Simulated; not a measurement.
Geometry optimisation, DFT PBEsol, scalar-relativistic, plane waves, PAW.

The input (input.yaml):

```yaml
crystal:
  lattice:
    - [10.04, 0.0, 0.0]
    - [-5.02, 8.694895, 0.0]
    - [0.0, 0.0, 11.0]
  atoms:
    - { symbol: B, position: [0.0, 0.0, 0.09090909] }
    - { symbol: "N", position: [0.16666667, 0.08333333, 0.09090909] }
    - { symbol: B, position: [0.0, 0.25, 0.09090909] }
    - { symbol: "N", position: [0.16666667, 0.33333334, 0.09090909] }
    - { symbol: B, position: [0.0, 0.5, 0.09090909] }
    - { symbol: "N", position: [0.16666667, 0.58333334, 0.09090909] }
    - { symbol: B, position: [0.0, 0.75, 0.09090909] }
    - { symbol: "N", position: [0.16666667, 0.83333334, 0.09090909] }
    - { symbol: B, position: [0.25, 0.0, 0.09090909] }
    - { symbol: "N", position: [0.41666667, 0.08333333, 0.09090909] }
    - { symbol: B, position: [0.25, 0.25, 0.09090909] }
    - { symbol: "N", position: [0.41666667, 0.33333334, 0.09090909] }
    - { symbol: B, position: [0.25, 0.5, 0.09090909] }
    - { symbol: "N", position: [0.41666667, 0.58333334, 0.09090909] }
    - { symbol: B, position: [0.25, 0.75, 0.09090909] }
    - { symbol: "N", position: [0.41666667, 0.83333334, 0.09090909] }
    - { symbol: B, position: [0.5, 0.0, 0.09090909] }
    - { symbol: "N", position: [0.66666667, 0.08333333, 0.09090909] }
    - { symbol: B, position: [0.5, 0.25, 0.09090909] }
    - { symbol: "N", position: [0.66666667, 0.33333334, 0.09090909] }
    - { symbol: B, position: [0.5, 0.5, 0.09090909] }
    - { symbol: "N", position: [0.66666667, 0.58333334, 0.09090909] }
    - { symbol: B, position: [0.5, 0.75, 0.09090909] }
    - { symbol: "N", position: [0.66666667, 0.83333334, 0.09090909] }
    - { symbol: B, position: [0.75, 0.0, 0.09090909] }
    - { symbol: "N", position: [0.91666667, 0.08333333, 0.09090909] }
    - { symbol: B, position: [0.75, 0.25, 0.09090909] }
    - { symbol: "N", position: [0.91666667, 0.33333334, 0.09090909] }
    - { symbol: B, position: [0.75, 0.5, 0.09090909] }
    - { symbol: "N", position: [0.91666667, 0.58333334, 0.09090909] }
    - { symbol: B, position: [0.75, 0.75, 0.09090909] }
    - { symbol: "N", position: [0.91666667, 0.83333334, 0.09090909] }
    - { symbol: "N", position: [0.16666667, 0.58333334, 0.22363636] }
    - { symbol: H, position: [0.36111111, 0.47222223, 0.12818182] }
basis:
  ecutwfc: 420.0
kpoints:
  mp_grid: { grid: [2, 2, 1] }
hamiltonian:
  xc: pbesol
scf:
  occupations: { method: gaussian, width: 0.02 }
  lower_state_search: "off"
relax:
  f_tol: 0.03
  max_steps: 60
  adjacent_minimum: "off"
output:
  write_density: true
  write_potential: true
  elf: true
  volumetric_format: npy
```

Run as:

```bash
$ dft run input.yaml --threads 2 --pin off --max-ram 5120MiB --backend cpu --events-out ev --progress --plain --runs-dir out
```

Where does it end, and by what steps?

It converged. Limits of this set-up: slab without dipole correction, open-shell adsorbate without spin, a typed lattice constant that wasn't relaxed here. After 12 steps the energy has fallen by 5.850 eV; H34 moved furthest, 1.36 Å. Joined: B5–N33 (2.06 → 1.58 Å), B13–N33 (2.06 → 1.56 Å), B15–N33 (2.06 → 1.60 Å).

```tsv
step	energy less start (eV)	largest force component (eV/Å)	accepted
0	0.0000	5.498	yes
1	-1.5655	3.924	yes
2	-3.0151	2.579	yes
3	-4.0077	2.526	yes
4	-4.8457	2.158	yes
5	-5.4250	1.390	yes
6	-5.7110	0.817	yes
7	-5.8303	0.322	yes
8	-5.8497	0.064	yes
9	-5.8496	0.168	no
10	-5.8497	0.064	yes
11	-5.8496	0.168	no
12	-5.8505	0.026	yes
```

```xyz
34
Lattice="10.0400 0.0000 0.0000 -5.0200 8.6949 0.0000 0.0000 0.0000 11.0000" Properties=species:S:1:pos:R:3
B -0.002 -0.028 0.983
N 1.251 0.696 0.991
B -1.262 2.138 0.997
N -0.011 2.862 1.048
B -2.452 4.351 0.989
N -1.200 5.058 0.245
B -3.766 6.493 0.966
N -2.518 7.214 0.986
B 2.508 -0.044 0.985
N 3.764 0.695 0.975
B 1.233 2.146 1.019
N 2.509 2.872 1.008
B -0.123 4.333 1.096
N 1.252 5.050 1.378
B -1.262 6.423 1.027
N 0.008 7.217 1.062
B 5.018 -0.027 0.997
N 6.276 0.697 0.979
B 3.776 2.139 0.968
N 5.022 2.870 0.953
B 2.558 4.290 1.069
N 3.767 5.041 0.994
B 1.253 6.562 1.112
N 2.512 7.223 1.025
B 7.530 -0.015 0.985
N 8.784 0.690 0.979
B 6.291 2.155 0.962
N 7.538 2.865 0.972
B 5.049 4.320 0.952
N 6.277 5.052 0.945
B 3.771 6.497 1.001
N 5.012 7.217 0.976
N -1.300 5.035 1.833
H 1.258 5.022 2.415
```

Whether the end is a true minimum wasn't checked by a vibrational analysis.

Run time: 2.1 min on 2 threads of AMD EPYC 7R13 Processor (Zen 3), on a shared host, peak memory 1.6 GiB.
